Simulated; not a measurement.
The livermorium anion Lv- inside a hard spherical wall (all orbitals vanish at R), configuration held at [Rn] 5f14 6d10 7s2 7p5 and not refilled when levels cross. All-electron calculation, scalar-relativistic Kohn-Sham, PBE, spin-polarised, spherical densities, point nucleus; open shells are filled with parallel spins first (spin-orbit coupling, left out, can overturn this in heavy ions). Program: a radial shooting solver on a logarithmic mesh with Libxc functionals. Eigenvalues in eV for spin up, with the zero of energy where the potential of the charges vanishes at infinity; a dash marks a level that is unbound or too diffuse for the functional's potential to be trusted. A positive occupied level is held by the wall or, in an anion where self-interaction has pushed it up, behind a barrier. The pressure on the wall is -dE/dV.

| R (bohr) | E (hartree) | kinetic (hartree) | e(6p) | e(6d) | e(7s) | e(7p) | e(7d, empty) | e(6f, empty) | pressure (GPa) |
|---|---|---|---|---|---|---|---|---|---|
| 15 | -51907.0693 | 73394.558 | -87.830 | -19.969 | -15.877 | 0.259 | 3.730 | 4.718 | 0.00118 |
| 12 | -51907.0682 | 73394.564 | -87.723 | -19.862 | -15.773 | 0.346 | 4.741 | 6.375 | 0.0134 |
| 10 | -51907.0645 | 73394.584 | -87.478 | -19.619 | -15.539 | 0.540 | 5.831 | 8.210 | 0.0861 |
| 7 | -51907.0137 | 73394.830 | -85.858 | -18.026 | -14.059 | 1.851 | 9.580 | 13.495 | 2.34 |
| 5 | -51906.6895 | 73396.185 | -81.333 | -13.685 | -10.212 | 6.181 | 18.614 | 21.970 | 37.8 |
| 3 | -51901.9008 | 73416.505 | -59.211 | 6.607 | 10.503 | 37.921 | 72.330 | 53.908 | 2240 |
| 1.5 | -51772.4382 | 73868.851 | 102.68 | 203.53 | 326.10 | 464.45 | 589.84 | 322.05 | 404000 |

Time and hardware: 7 timed runs behind this took 0.38 to 0.43 s of wall time each (median 0.41 s), on one thread (processor not recorded).
